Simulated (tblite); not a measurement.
C₅H₂FN₂S (doublet state).
Structure used (GFN2-xTB), in Å, numbered top down from 1:
```xyz
11
C5H2FN2S angstrom
C      1.9207    0.5486   -0.7866
C      1.6528   -0.3930    0.0271
F      2.0980   -1.6368    0.0767
S      0.4818   -0.0614    1.4575
C     -1.1106   -0.0165    0.4985
C     -1.1601    1.1861   -0.2968
N     -1.1578    2.1401   -0.9239
C     -1.2261   -1.1945   -0.3278
N     -1.2802   -2.1285   -0.9809
H      1.6838    1.5606   -0.9913
H     -1.8969   -0.0020    1.2615
```

Level: GFN2-xTB in tblite, geometry and Hessian alike; calculated harmonic values, unscaled, isolated species. The method is semi-empirical: single wavenumbers can be off by several per cent or more. One conformer, not necessarily the lowest. Open shells enter through the occupations alone, without spin polarisation, and single modes of such species can be off by tens of per cent.

Harmonic wavenumbers (cm⁻¹): 26.7, 50.6, 93.8, 121.5, 140.7, 206.5, 280.8, 361.3, 368.6, 434.6, 462.6, 470.8, 508.0, 565.1, 638.0, 679.3, 692.5, 929.1, 994.7, 1022.7, 1059.8, 1176.3, 1779.1, 2392.3, 2412.3, 2926.7, 3272.3.

A = 1776, B = 1267, C = 1043 MHz; mass 140.992 u (most abundant isotopes); point group C1, symmetry number 1; spin multiplicity 2.

**Question.** Zero-point energy?

**Answer.** Half the sum of the wavenumbers: 12033 cm⁻¹ = 143.95 kJ/mol.

**Question.** Give the ideal-gas entropy at 273.15 K and 1 bar in the rigid-rotor, harmonic-oscillator model (classical rotation).

**Answer.** Translation 168.75, rotation 121.53, vibration 120.28, spin (R ln 2) 5.76: S = 416.3 J/(mol K).

**Question.** And Cp and H(273.15 K) − H(0)?

**Answer.** Cp = 140.67 J/(mol K), of which vibrations give 107.41 (their classical limit is 27 R = 224.5); H(273.15 K) − H(0) = 25.29 kJ/mol without the zero-point energy, 16.21 from vibrations.

**Question.** Blend soft modes into free rotors: weight 1/[1 + (100 cm⁻¹/ν̃)⁴] for the oscillator and the rest for a rotor with moment μB/(μ + B), μ = h/(8π²ν), B = 10⁻⁴⁴ kg m². What vibrational entropy results?

**Answer.** 106.27 J/(mol K) in place of 120.28, which changes −T·S at 273.15 K by +3.83 kJ/mol.

**Question.** How do the functions run with temperature in this model?

**Answer.** 
```json
{"T (K)": "100", "S (J/(mol K))": "308.3", "Cp (J/(mol K))": "80.3", "H − H(0) (kJ/mol)": "5.80", "G − H(0) (kJ/mol)": "-25.03", "ln q(vib)": "2.52"}
{"T (K)": "200", "S (J/(mol K))": "376.0", "Cp (J/(mol K))": "118.4", "H − H(0) (kJ/mol)": "15.78", "G − H(0) (kJ/mol)": "-59.42", "ln q(vib)": "5.37"}
{"T (K)": "300", "S (J/(mol K))": "429.8", "Cp (J/(mol K))": "147.5", "H − H(0) (kJ/mol)": "29.16", "G − H(0) (kJ/mol)": "-99.79", "ln q(vib)": "8.03"}
{"T (K)": "500", "S (J/(mol K))": "514.4", "Cp (J/(mol K))": "182.6", "H − H(0) (kJ/mol)": "62.56", "G − H(0) (kJ/mol)": "-194.63", "ln q(vib)": "12.79"}
{"T (K)": "800", "S (J/(mol K))": "606.8", "Cp (J/(mol K))": "209.6", "H − H(0) (kJ/mol)": "121.84", "G − H(0) (kJ/mol)": "-363.57", "ln q(vib)": "18.76"}
{"T (K)": "1000", "S (J/(mol K))": "654.8", "Cp (J/(mol K))": "220.7", "H − H(0) (kJ/mol)": "164.93", "G − H(0) (kJ/mol)": "-489.86", "ln q(vib)": "22.12"}
```

q(vib) and H(0) count from the zero-point level.

Hindered rotation and anharmonicity are outside this model. Other conformers, if any are populated, would add a mixing term that is left out. The structure is chiral; the term R ln 2 for an equal mix with its mirror image is left out.

Timing: the GFN2-xTB harmonic vibrations run behind this (11 atoms in its input) took 0.3 s of wall time on one thread of Arm Neoverse V2, with a peak memory of 0.18 GiB. The host was shared with other jobs.
